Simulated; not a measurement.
`C[S][ZnH]` + CH₃OH → `C[O][ZnH]` + CH₃SH at 700 K and 1 bar (ligand exchange at a Zn–S bond).

Gas-phase electronic energies from the program, PBE0-D4/def2-TZVP geometries. CCSD(T)/CBS is the MP2 limit (def2-TZVPP, def2-QZVPP) plus CCSD(T) − MP2 in def2-TZVPP, frozen cores. This one scheme is used for every species. Scalar relativity is left out up to krypton.

```json
{"species": "`C[S][ZnH]`", "CCSD(T)/CBS energy (Eh)": "-2216.62619", "H − E (kJ/mol)": "172.5", "S (J/(mol·K))": "392.0"}
{"species": "CH₃OH", "CCSD(T)/CBS energy (Eh)": "-115.61712", "H − E (kJ/mol)": "170.8", "S (J/(mol·K))": "288.5"}
{"species": "`C[O][ZnH]`", "CCSD(T)/CBS energy (Eh)": "-1893.99751", "H − E (kJ/mol)": "175.3", "S (J/(mol·K))": "372.7"}
{"species": "CH₃SH", "CCSD(T)/CBS energy (Eh)": "-438.22835", "H − E (kJ/mol)": "160.2", "S (J/(mol·K))": "309.0"}
```

H − E and S are ideal-gas, rigid-rotor, harmonic terms from PBE0-D4/def2-TZVP. 1 Eh = 2625.50 kJ/mol, R = 8.31446 J/(mol·K).

Question: By hand: ΔE, ΔH, ΔS and ΔG.

Answer: ΔE = (-1893.99751) + (-438.22835) − (-2216.62619) − (-115.61712) = 0.01745 Eh = 45.8 kJ/mol. Δ(H − E) = 175.3 + 160.2 − 172.5 − 170.8 = -7.8, so ΔH = 38.0 kJ/mol. ΔS = 372.7 + 309.0 − 392.0 − 288.5 = 1.2 J/(mol·K). ΔG = 38.0 − 700 × (1.2)/1000 = 37.2 kJ/mol.

Question: By hand: the equilibrium constant, and the temperature at which ΔG would vanish if ΔH and ΔS stayed fixed.

Answer: log₁₀ K = −ΔG/(RT ln 10) = -2.8. ΔG = 0 at ΔH/ΔS = 31667 K, far beyond where these terms or the molecules hold.

The number of gas molecules stays the same, so ΔS is small and ΔH decides. A doubt of 5 kJ/mol in ΔE shifts log₁₀ K by 0.4 here. These are equilibria of isolated gas molecules and say nothing of rates. Largest T1 diagnostic: 0.017 (customary marks: 0.02 for closed shells, 0.045 for open ones).

Wall times of runs on species here (6 to 7 atoms): PBE0-D4/def2-TZVPP single point (4 runs), 0.35 to 2 s each; CCSD(T)/def2-TZVPP single point (2 runs), 1.4 to 6.5 s each; PBE0-D4/def2-TZVP relaxation (4 runs), 2.7 to 15 s each; PBE0-D4/def2-TZVP vibrational analysis (4 runs), 7.5 to 59 s each; CCSD(T)/def2-QZVPP single point (2 runs), 14 to 87 s each. They ran on 2 to 4 threads of various AMD EPYC, Arm Neoverse and Intel Xeon processors (where recorded). Some hosts were shared, and the program was a development build.
